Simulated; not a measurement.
Correlation energies from several functionals, in hartree. Species: Cn [Rn] 5f14 6d10 7s2; P4+ [Ne] 3s1. Method: non-relativistic Kohn-Sham, PBE, spin-polarised, spherical densities, point nucleus; computed with a radial shooting solver on a logarithmic mesh with Libxc functionals. Every spin shell is full or empty, so the densities are truly spherical. Functionals are evaluated on that one density, not self-consistently.

| functional | Cn | P4+ |
|---|---|---|
| PW92 | -12.205 | -0.93642 |
| Wigner | -6.0869 | -0.55047 |
| PBEsol | -8.2425 | -0.48277 |
| PW91 | -7.9250 | -0.45515 |
| OP (B88) | -6.1745 | -0.45209 |
| TPSS | -7.4158 | -0.40857 |
| revTPSS | -7.4677 | -0.41771 |
| SCAN | -7.4755 | -0.40549 |
| r2SCAN | -7.4756 | -0.40933 |

Time and hardware: of two timed runs behind this, the shorter took 0.18 s of wall time and the longer 0.54 s, on one thread (processor not recorded).
